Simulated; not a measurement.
All-electron atom: In+ in [Kr] 4d10 5s2. All-electron calculation, scalar-relativistic Kohn-Sham, MS2 meta-GGA, spin-polarised, spherical densities, finite nucleus; meta-GGA in the generalised Kohn-Sham scheme; Fermi nuclear charge, rms radius 4.6156 fm. Program: a radial shooting solver on a logarithmic mesh with Libxc functionals.

X-ray form factor f0, the Fourier transform of the density (f0(0) = 48):

sin(theta)/lambda (1/angstrom)  f0 (electrons)
0.05                                    47.272
0.1                                     45.318
0.15                                    42.641
0.2                                     39.706
0.25                                    36.796
0.3                                     34.047
0.4                                     29.236
0.5                                     25.433
0.6                                     22.561
0.8                                     18.719
1                                       16.023
1.25                                    13.076
1.5                                     10.496
2                                        7.092

The calculation behind this took 0.26 s of wall time on one thread (processor not recorded).
